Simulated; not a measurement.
The numbers below are computed, except where a source is named.
Initial-state core-level shifts of the bohrium ion Bh3+ when its valence configuration changes from [Rn] 5f14 6d4. Level of theory: Dirac Kohn-Sham, BLYP, spin-unpolarised, spherical densities, point nucleus; open shells fill j = l - 1/2 first (a radial shooting solver on a logarithmic mesh with Libxc functionals). Shifts are changes of the shell-averaged eigenvalues in eV (positive: less bound).

valence	1s	2s	2p	4d
5f13 6d4 7s1	-9.455	-10.033	-10.022	-10.465
5f12 6d6	-15.192	-16.050	-16.025	-16.979
5f14 6d2 7p2	-6.864	-7.159	-7.158	-7.043
5f14 6d3.5 7p0.5	-1.685	-1.753	-1.752	-1.729
5f10 6d6 7p2	-37.409	-39.617	-39.560	-41.426
5f13.5 6d4.5	-3.740	-3.944	-3.939	-4.174
5f13 6d4 7p1	-10.483	-11.063	-11.049	-11.506
5f13 6d5	-7.519	-7.935	-7.923	-8.396
5f13.5 6d4 7s0.5	-4.673	-4.955	-4.950	-5.172

Timing: 10 timed runs behind this took 0.24 to 0.26 s of wall time each (median 0.25 s), on one thread (processor not recorded).
